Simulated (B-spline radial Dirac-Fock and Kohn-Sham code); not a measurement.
## Core and valence levels of Fr⁴⁸⁺

System: Fr⁴⁸⁺ in the configuration 1s2 2s2 2p6 3s2 3p6 3d10 4s2 4p6 4d3; nuclear rms radius 5.6951 fm (A = 223).

The run's input, task.json:

```json
{"items": [{
  "Z": 87,
  "q": 48,
  "cfg": [[1, 0, 2], [2, 0, 2], [2, 1, 6], [3, 0, 2], [3, 1, 6], [3, 2, 10], [4, 0, 2], [4, 1, 6], [4, 2, 3]],
  "A": 223,
  "rrms": 5.6951,
  "do": ["binding"]
}]}
```

Launch: `python xray_run.py task.json out`

Calculated with an atomic code on a B-spline grid, using relaxed Dirac-Fock hole states (ΔSCF) with Breit and QED corrections and a finite nucleus. Correlation energy is missing from these numbers. Energies are counted from the vacuum level.

All terms are in eV, carry their sign (relaxation lowers the binding energy) and add up to the binding energy; ⟨r⟩ is the mean radius of the orbital in the initial state.

| subshell | −ε (Koopmans) | relaxation | Breit | QED | binding energy | ⟨r⟩ (bohr) |
| --- | --- | --- | --- | --- | --- | --- |
| 1s | 104253.6 | -65.55 | -397.91 | -210.13 | 103580.0 | 0.015 |
| 2s | 21200.4 | -26.93 | -49.06 | -33.58 | 21090.8 | 0.061 |
| 2p1/2 | 20467.8 | -32.03 | -79.79 | -1.78 | 20354.2 | 0.050 |
| 2p3/2 | 17552.4 | -27.28 | -44.92 | -4.10 | 17476.1 | 0.060 |
| 3s | 7044.3 | -6.92 | -10.41 | -8.10 | 7018.9 | 0.158 |
| 3p1/2 | 6719.8 | -7.86 | -16.88 | -0.66 | 6694.4 | 0.149 |
| 3p3/2 | 6031.6 | -6.48 | -9.17 | -1.12 | 6014.8 | 0.165 |
| 3d3/2 | 5520.2 | -8.57 | -7.71 | 0.58 | 5504.4 | 0.143 |
| 3d5/2 | 5377.3 | -8.00 | -5.25 | 0.21 | 5364.3 | 0.148 |
| 4s | 3224.4 | -1.03 | -3.29 | -2.57 | 3217.5 | 0.321 |
| 4p1/2 | 3072.0 | -1.16 | -5.21 | -0.20 | 3065.4 | 0.317 |
| 4p3/2 | 2852.0 | -0.94 | -2.79 | -0.36 | 2847.9 | 0.341 |
| 4d | 2609.2 | -1.03 | -1.71 | 0.10 | 2606.5 | 0.335 |

For the deepest level, K (1s), the Breit terms make up -0.384 % of the binding energy, QED -0.203 % and orbital relaxation -0.063 %.

Spin-orbit splittings: 2p 2878.1 eV, 3p 679.5 eV, 3d 140.2 eV, 4p 217.5 eV.

Going to the tabulated ground configuration of the next ion removes an electron from N4,5 (4d), computed at 2606.5 eV. NIST lists 2631 ± 4 eV as the ionisation energy of this species (theoretical), +24.49 eV from the computed value. Where a p, d or f shell is open in either ion the computed value averages over both j values and all terms, while the table refers to the lowest levels; that difference holds spin-orbit splitting (largest in heavy or highly charged ions), term energies where several electrons share open shells, and correlation, and it can reach 10 % or more.
